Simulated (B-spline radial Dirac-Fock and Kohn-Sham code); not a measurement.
## Electron momentum distribution of Am³⁰⁺: Compton profiles

System: the Am³⁰⁺ ion in the configuration 1s2 2s2 2p6 3s2 3p6 3d10 4s2 4p6 4d10 4f14 5s2 5p3.

Calculated with a radial B-spline solver, using the impulse approximation on configuration-average Dirac-Fock orbitals. pz is in atomic units of momentum; subshell profiles are per electron, for a selection of subshells; open shells are spread over both j values by their weights.

| pz | J total | J 3d5/2 | J 4p1/2 | J 5s1/2 | J 5p3/2 |
| --- | --- | --- | --- | --- | --- |
| 0 | 3.300 | 0.0242 | 0.0678 | 0.192 | 0.135 |
| 0.31 | 3.291 | 0.0242 | 0.0678 | 0.188 | 0.135 |
| 0.46 | 3.279 | 0.0242 | 0.0678 | 0.183 | 0.135 |
| 0.67 | 3.256 | 0.0242 | 0.0678 | 0.174 | 0.135 |
| 0.98 | 3.207 | 0.0242 | 0.0677 | 0.156 | 0.133 |
| 1.4 | 3.116 | 0.0242 | 0.0675 | 0.126 | 0.128 |
| 2.1 | 2.921 | 0.0242 | 0.0665 | 0.0762 | 0.107 |
| 3 | 2.649 | 0.0242 | 0.0633 | 0.0372 | 0.0672 |
| 4.5 | 2.278 | 0.0241 | 0.0520 | 0.0262 | 0.0211 |
| 6.5 | 1.838 | 0.0239 | 0.0304 | 0.0173 | 0.0149 |
| 9.5 | 1.184 | 0.0229 | 0.00915 | 0.00403 | 0.00561 |
| 14 | 0.6331 | 0.0187 | 0.00490 | 0.00279 | 0.00171 |
| 20 | 0.3214 | 0.0111 | 0.00299 | 0.000496 | 0.000862 |
| 30 | 0.1305 | 0.00319 | 0.000412 | 0.000305 | 0.000125 |
| 43 | 0.05238 | 0.000546 | 0.000275 | 6.58e-05 | 0.000100 |
| 63 | 0.01844 | 4.64e-05 | 0.000139 | 1.09e-05 | 3.11e-05 |
| 93 | 0.006281 | 2.40e-06 | 3.33e-05 | 8.79e-06 | 4.46e-06 |
| 140 | 0.001875 | < 1e-6 | 5.39e-06 | 3.29e-06 | < 1e-6 |

J(0) = 3.300. The 5s1/2 subshell gives the largest part, 12 %.

Mean momentum ⟨p⟩ by subshell (a.u.): 1s1/2 119, 2s1/2 42.1, 2p1/2 54.5, 2p3/2 42.9, 3s1/2 20.8, 3p1/2 24.7, 3p3/2 21.3, 3d3/2 25.5, 3d5/2 24.5, 4s1/2 11.2, 4p1/2 12.6, 4p3/2 11.3, 4d3/2 12.7, 4d5/2 12.3, 4f5/2 13.6, 4f7/2 13.4, 5s1/2 6.44, 5p1/2 7.01, 5p3/2 6.48.
